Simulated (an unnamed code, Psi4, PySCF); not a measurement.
C4H6 (SMILES C1[C@H]2C[C@@H]12), singlet, at a GFN2-xTB geometry. Base run: PBE0/6-31G* (PySCF).

Geometry (Å):
```xyz
10

C     -0.0078     1.1161     0.3108
C      0.0044    -1.1088     0.3361
C      0.7423     0.0002    -0.3438
C     -0.7386    -0.0081    -0.3516
H     -0.0139     1.1799     1.3938
H     -0.0106     2.0813    -0.1805
H     -0.0012    -1.1480     1.4203
H      0.0123    -2.0849    -0.1332
H      1.5001    -0.0042    -1.0969
H     -1.4882    -0.0208    -1.1127
```
Charge 0, spin multiplicity 1.
All else is at PySCF's defaults.

The same geometry, method and basis name were run in the unnamed code and Psi4 and PySCF, at each program's defaults and at the settings that a row names. The base is PySCF at its defaults. Differences at the defaults can come from grids, fitting, cores and function types together.

| code and settings | ΔE vs base (µEh) | basis functions | E (Eh) | SCF cycles | dipole (D) |
|---|---|---|---|---|---|
| PySCF, defaults (exact integrals, its default grid, spherical functions) | 0.0 | 68 | -155.75806 | 8 | 0.69 |
| Psi4, defaults (density fitting with its default set, its default grid, Cartesian functions) | -1895 | 72 | -155.75995 | 7 | 0.69 |
| unnamed code, defaults (factorised integrals, its default grid, Cartesian functions) | -1865 | 72 | -155.75992 | - | - |
| PySCF, density fitting with def2-universal-jkfit | -47.8 | 68 | -155.75810 | 8 | 0.69 |
| PySCF, fine grid | 3.2 | 68 | -155.75805 | 8 | 0.69 |
| Psi4, exact integrals, spherical functions, fine grid | 3.2 | 68 | -155.75805 | 9 | 0.69 |
| unnamed code, high accuracy, Cartesian functions as the basis file defines them | -1862 | 72 | -155.75992 | - | - |
